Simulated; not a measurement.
Reactions of `BC(C)=O`.

Program: an electronic-structure code. Geometries: PBE0-D4/def2-TZVP. ΔE: electronic, gas phase. CBS: MP2 limit from def2 TZ/QZ plus the TZ coupled-cluster correction, frozen cores. This one scheme is used for every species. Functionals use def2-TZVPP. For Ga, Se outer-core shells are correlated without core-valence functions, which leaves a few kJ/mol of doubt a bond. Scalar relativity is left out up to krypton. One conformer a species, not always the lowest. Close contacts that the SMILES don't draw, and that count in the energies: O···B 1.75 Å in `BC(C)=O`; O···B 1.68 Å in `BCO`.

| reaction | CCSD/CBS(def2) (kJ/mol) | B2PLYP (kJ/mol) | r2SCAN-D4 (kJ/mol) | CCSD(T)/CBS(def2) (kJ/mol) |
| --- | --- | --- | --- | --- |
| `BC(C)=O` + CH₃OH → `BCO` + `CC=O` | 0 | 2 | 4 | 0 |
| `BC(C)=O` + H₂ → `BC=O` + CH₄ | -29 | -29 | -18 | -24 |
| `BC(C)=O` + `B[CH2][GaH2]` → `BBC(C)=O` + `[CH3][GaH2]` | 37 | 38 | 35 | 42 |
| `BC(C)=O` + `CNCF` → `BN(C)CF` + `CC=O` | -147 | -142 | -130 | -143 |
| `BC(C)=O` + `CB(O)F` → `CB(F)OC(C)=O` + BH₃ | 8 | 12 | 17 | 13 |
| `BC(C)=O` + `CBOC` → `BB(C)OC` + `CC=O` | 27 | 37 | 42 | 33 |
| `BC(C)=O` + H₂O → `CC(=O)O` + BH₃ | -26 | -29 | -23 | -20 |
| `BC(C)=O` + `[F][Al]([F])[SeH]` → `C[Se][Al]([F])[F]` + `BC=O` | 54 | 54 | 62 | 55 |
| `BC(C)=O` + `[SiH3]CS` → `B[SiH2]CS` + `CC=O` | 22 | 32 | 39 | 28 |
| `BC(C)=O` + HCl → `CCl` + `BC=O` | 68 | 67 | 75 | 70 |

Largest T1 diagnostic: 0.021, for `BC=O`.

Wall times of runs on species here (2 to 13 atoms): PBE0-D4/def2-TZVPP single point (25 runs), 0.05 to 6 s each on 2 to 4 threads, plus one NVIDIA H100 GPU for one of the runs; PBE0-D4/def2-TZVP vibrational analysis (22 runs), 0.15 s to 3.8 min each on 2 to 4 threads. They ran on various AMD EPYC and Arm Neoverse processors (where recorded). Some hosts and some GPUs were shared with other jobs. The program was a development build.
